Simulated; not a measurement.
Relaxation of the cluster Si₄C₄⁻ with UKS r2SCAN-D4/def2-SVPD.

```sh
$ dft run in.yaml --threads 4 --pin off --events-out ev --progress --plain --max-ram 4787MiB
```

```yaml
crystal:
  periodic: [false, false, false]
  atoms:
    - {symbol: Si, position_ang: [-1.719360, 1.105610, 0.195250]}
    - {symbol: Si, position_ang: [1.198870, -2.191690, 0.249100]}
    - {symbol: Si, position_ang: [-0.611810, 3.094380, 0.007420]}
    - {symbol: Si, position_ang: [-1.529790, -1.062970, -0.397950]}
    - {symbol: C, position_ang: [1.149320, 0.560850, 0.097200]}
    - {symbol: C, position_ang: [-0.534350, -2.508400, -0.255180]}
    - {symbol: C, position_ang: [0.204390, 1.486960, 0.161700]}
    - {symbol: C, position_ang: [1.842730, -0.484730, -0.057530]}
basis:
  gaussian: {orbitals: def2-SVPD}
total_charge: -1
magnetization: {spin_polarized: true, initial_magnetization: 1}
hamiltonian: {xc: r2scan, dispersion: d4}
scf: {lower_state_search: "off"}
output: {orbitals: {seedname: orbitals}}
relax: {f_tol: 0.02, max_steps: 100}
```

Run time 2.7 min (4 threads of Arm Neoverse V2 on a shared host).

Positions (Å) and forces (eV/Å) at steps 1, 2, 3, 4, 5, 6, 7, 8, 9, 10, 11, 13, 16, 17, 19, 22 of 22:

```xyz
8
step=1 energy=-35634.4725 eV
Si   -1.719    1.106    0.195   -0.214    0.240    1.038
Si    1.199   -2.192    0.249   -0.224   -0.469    0.446
Si   -0.612    3.094    0.007    0.498    0.178   -0.183
Si   -1.530   -1.063   -0.398    0.448   -1.305   -0.860
C     1.149    0.561    0.097    0.722   -0.430    0.131
C    -0.534   -2.508   -0.255   -0.074    0.849    0.020
C     0.204    1.487    0.162   -1.400    1.209   -0.216
C     1.843   -0.485   -0.058    0.244   -0.272   -0.377
8
step=2 energy=-35634.7954 eV
Si   -1.725    1.090    0.330    0.155    0.115    0.514
Si    1.190   -2.197    0.376   -0.486   -0.041    0.159
Si   -0.606    3.106    0.029    0.211   -0.037   -0.103
Si   -1.476   -1.047   -0.585    0.379   -0.964   -0.234
C     1.137    0.549    0.046    0.586   -0.434   -0.075
C    -0.521   -2.481   -0.206    0.050    0.824   -0.151
C     0.185    1.491    0.136   -0.844    0.485   -0.034
C     1.816   -0.511   -0.127   -0.052    0.052   -0.075
8
step=3 energy=-35634.9159 eV
Si   -1.692    1.051    0.506    0.445    0.066   -0.104
Si    1.122   -2.148    0.553   -0.613    0.395   -0.502
Si   -0.610    3.096    0.012   -0.021   -0.192   -0.001
Si   -1.491   -1.060   -0.687    0.328   -0.570    0.238
C     1.154    0.549   -0.024   -0.024   -0.108    0.052
C    -0.479   -2.448   -0.305    0.223    0.722    0.109
C     0.183    1.490    0.092   -0.316   -0.059    0.046
C     1.812   -0.531   -0.146   -0.023   -0.255    0.162
8
step=4 energy=-35634.9433 eV
Si   -1.588    0.981    0.586   -0.360    0.084    0.195
Si    0.986   -2.006    0.591    0.499   -0.204    0.482
Si   -0.642    3.011   -0.051   -0.086    0.374   -0.029
Si   -1.549   -1.073   -0.644   -0.735    0.403   -0.274
C     1.173    0.516   -0.024   -0.110    0.307   -0.017
C    -0.414   -2.317   -0.422   -0.169   -0.936   -0.267
C     0.186    1.440    0.077    0.365   -0.126   -0.036
C     1.848   -0.552   -0.114    0.597    0.098   -0.053
8
step=5 energy=-35635.0075 eV
Si   -1.615    1.002    0.559    0.054    0.123    0.038
Si    1.027   -2.045    0.560   -0.019    0.079   -0.041
Si   -0.629    3.045   -0.039   -0.053    0.078   -0.006
Si   -1.591   -1.106   -0.645   -0.173    0.087   -0.082
C     1.189    0.541   -0.009   -0.204    0.041   -0.018
C    -0.448   -2.372   -0.405    0.171   -0.189    0.040
C     0.195    1.461    0.077    0.055   -0.109    0.040
C     1.871   -0.527   -0.098    0.170   -0.111    0.029
8
step=6 energy=-35635.0129 eV
Si   -1.609    1.006    0.569    0.045    0.056    0.010
Si    1.021   -2.035    0.559   -0.034    0.072   -0.055
Si   -0.629    3.046   -0.045   -0.016    0.027   -0.005
Si   -1.612   -1.119   -0.644   -0.049    0.019   -0.029
C     1.191    0.540   -0.009   -0.168   -0.024   -0.005
C    -0.441   -2.372   -0.418    0.065   -0.079    0.032
C     0.196    1.458    0.076    0.054   -0.053    0.028
C     1.883   -0.525   -0.088    0.103   -0.017    0.023
8
step=7 energy=-35635.0148 eV
Si   -1.594    1.003    0.590   -0.088   -0.029   -0.012
Si    0.995   -1.978    0.575   -0.115   -0.073   -0.099
Si   -0.622    3.038   -0.047    0.025   -0.045    0.020
Si   -1.636   -1.137   -0.662    0.011    0.019    0.039
C     1.185    0.520   -0.016   -0.067    0.156    0.017
C    -0.435   -2.365   -0.430    0.048   -0.047    0.072
C     0.193    1.439    0.082    0.082    0.056   -0.052
C     1.914   -0.520   -0.092    0.103   -0.036    0.014
8
step=8 energy=-35635.0184 eV
Si   -1.601    1.011    0.578   -0.043   -0.018    0.007
Si    1.003   -1.997    0.552   -0.056    0.011   -0.031
Si   -0.620    3.047   -0.043    0.015   -0.030   -0.002
Si   -1.631   -1.140   -0.652    0.032   -0.021    0.025
C     1.187    0.530   -0.007   -0.010   -0.036   -0.026
C    -0.444   -2.385   -0.421    0.019    0.005    0.004
C     0.193    1.448    0.075    0.047    0.072    0.007
C     1.913   -0.514   -0.082   -0.003    0.019    0.016
8
step=9 energy=-35635.0187 eV
Si   -1.600    1.013    0.574    0.007   -0.004    0.040
Si    0.995   -1.995    0.544    0.019    0.047   -0.012
Si   -0.618    3.049   -0.051    0.004   -0.010    0.002
Si   -1.638   -1.153   -0.636    0.026    0.002   -0.017
C     1.189    0.535   -0.006   -0.014   -0.061    0.046
C    -0.441   -2.393   -0.434   -0.022   -0.012   -0.005
C     0.200    1.456    0.084   -0.001    0.031   -0.063
C     1.914   -0.512   -0.076   -0.018    0.007    0.008
8
step=10 energy=-35635.0196 eV
Si   -1.598    1.014    0.581   -0.002   -0.009    0.021
Si    0.990   -1.990    0.544    0.010    0.027   -0.004
Si   -0.617    3.049   -0.049    0.000   -0.016   -0.004
Si   -1.634   -1.152   -0.639    0.012    0.004   -0.004
C     1.187    0.533   -0.005   -0.011   -0.034    0.011
C    -0.441   -2.397   -0.434   -0.014   -0.012   -0.010
C     0.198    1.455    0.077    0.015    0.038   -0.020
C     1.916   -0.511   -0.074   -0.009    0.002    0.010
8
step=11 energy=-35635.0200 eV
Si   -1.578    1.007    0.606   -0.037    0.003    0.008
Si    0.976   -1.987    0.535   -0.029    0.010   -0.014
Si   -0.631    3.043   -0.068   -0.001    0.037   -0.016
Si   -1.637   -1.152   -0.631   -0.011    0.009    0.005
C     1.190    0.535   -0.002   -0.063    0.043    0.027
C    -0.444   -2.401   -0.456    0.054   -0.023    0.009
C     0.205    1.464    0.065    0.074   -0.055    0.012
C     1.919   -0.509   -0.049    0.013   -0.025   -0.030
8
step=13 energy=-35635.0207 eV
Si   -1.580    1.011    0.611   -0.008    0.010    0.004
Si    0.971   -1.980    0.526    0.001   -0.005    0.012
Si   -0.628    3.043   -0.078   -0.001    0.000   -0.008
Si   -1.638   -1.158   -0.626   -0.020    0.012    0.000
C     1.189    0.534    0.007   -0.013    0.004    0.001
C    -0.443   -2.407   -0.463    0.022   -0.022   -0.011
C     0.206    1.463    0.071    0.025   -0.007    0.011
C     1.923   -0.508   -0.049   -0.006    0.007   -0.010
8
step=16 energy=-35635.0217 eV
Si   -1.557    1.023    0.666    0.023    0.014   -0.009
Si    0.951   -1.976    0.479    0.013    0.011   -0.021
Si   -0.643    3.025   -0.166    0.007   -0.035    0.008
Si   -1.672   -1.179   -0.573    0.054   -0.064    0.001
C     1.195    0.538    0.051    0.014   -0.005   -0.007
C    -0.432   -2.404   -0.541   -0.052    0.076    0.009
C     0.221    1.474    0.084   -0.030    0.015   -0.002
C     1.937   -0.501    0.001   -0.029   -0.012    0.021
8
step=17 energy=-35635.0219 eV
Si   -1.544    1.030    0.691    0.019    0.010   -0.004
Si    0.945   -1.978    0.450    0.027    0.036   -0.029
Si   -0.650    3.011   -0.216    0.006   -0.047    0.010
Si   -1.699   -1.194   -0.535    0.107   -0.097   -0.015
C     1.200    0.540    0.074   -0.005    0.018    0.006
C    -0.425   -2.387   -0.589   -0.102    0.118    0.027
C     0.227    1.476    0.089   -0.015    0.009   -0.012
C     1.946   -0.498    0.036   -0.038   -0.048    0.017
8
step=19 energy=-35635.0160 eV rejected
Si   -1.536    1.034    0.697   -0.049    0.031    0.054
Si    0.974   -2.001    0.380    0.070   -0.065    0.231
Si   -0.659    2.994   -0.263   -0.018    0.029   -0.020
Si   -1.718   -1.197   -0.510   -0.064    0.028    0.003
C     1.203    0.548    0.111    0.128   -0.207   -0.036
C    -0.441   -2.366   -0.591   -0.024   -0.046   -0.181
C     0.231    1.482    0.097    0.017    0.013    0.017
C     1.946   -0.495    0.078   -0.061    0.216   -0.070
8
step=22 energy=-35635.0230 eV
Si   -1.541    1.033    0.704   -0.001   -0.003    0.005
Si    0.954   -1.986    0.430    0.004   -0.003    0.006
Si   -0.656    2.996   -0.244   -0.001   -0.002   -0.003
Si   -1.706   -1.192   -0.522   -0.006    0.004   -0.003
C     1.201    0.540    0.089   -0.003    0.004   -0.003
C    -0.426   -2.366   -0.603    0.001   -0.004   -0.003
C     0.228    1.474    0.092    0.010   -0.001    0.001
C     1.946   -0.499    0.052   -0.004    0.004    0.000
```

The relaxation made no stability test and no search for a lower SCF solution. The structure comes from a short search, and lower isomers may exist.
